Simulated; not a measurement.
Reactions of CH$_{6}$SiZn (`[SiH3][CH2][ZnH]`).

Program: an electronic-structure code. Geometries: PBE0-D4/def2-TZVP. ΔE: electronic, gas phase. CBS: MP2 limit from def2 TZ/QZ plus the TZ coupled-cluster correction, frozen cores. This one scheme is used for every species. For Br, Ga outer-core shells are correlated without core-valence functions, which leaves a few kJ/mol of doubt a bond. Scalar relativity is left out up to krypton. One conformer a species, not always the lowest.

```tsv
reaction	CCSD/CBS(def2) (kJ/mol)	HF/CBS(def2) (kJ/mol)	CCSD(T)/CBS(def2) (kJ/mol)
`[SiH3][CH2][ZnH]` + H–F → `[F][ZnH]` + `C[SiH3]`	-95	-122	-90
`[SiH3][CH2][ZnH]` + `C#CBO` → `C#[C][ZnH]` + `OBC[SiH3]`	-20	-29	-19
`[SiH3][CH2][ZnH]` → `[SiH2]` + `[CH3][ZnH]`	242	228	246
`[SiH3][CH2][ZnH]` + `ClCC(Cl)Cl` → `Cl[CH2][ZnH]` + `[SiH3]CC(Cl)Cl`	21	20	22
`[SiH3][CH2][ZnH]` + `BS` → `B[S][ZnH]` + `C[SiH3]`	-100	-112	-99
`[SiH3][CH2][ZnH]` + `CO[Si](Cl)(Cl)Cl` → `[SiH3]O[Si](Cl)(Cl)Cl` + `C[CH2][ZnH]`	-128	-136	-125
`[SiH3][CH2][ZnH]` + `BN=CO` → `O/C=[N]/[ZnH]` + `BC[SiH3]`	52	42	53
`[SiH3][CH2][ZnH]` + `C[O][Ga]([NH2])[Cl]` → `[NH2][Ga]([Cl])[O][SiH3]` + `C[CH2][ZnH]`	-133	-143	-131
`[SiH3][CH2][ZnH]` + `FCO[SiH2]Br` → `[ZnH][O][SiH2]Br` + `FCC[SiH3]`	-111	-116	-109
`[SiH3][CH2][ZnH]` + H–F → `F[CH2][ZnH]` + SiH₄	130	102	133
```

Largest T1 diagnostic: 0.018, for `[F][ZnH]`.

Wall-clock times of runs on species here: PBE0-D4/def2-TZVP vibrational analysis (22 runs), 0.9 s to 3.6 min each. They ran on 2 to 4 threads of various AMD EPYC, Arm Neoverse and Intel Xeon processors (where recorded), plus one NVIDIA H100 GPU for one of the runs. Some shared hosts and GPUs; development build.
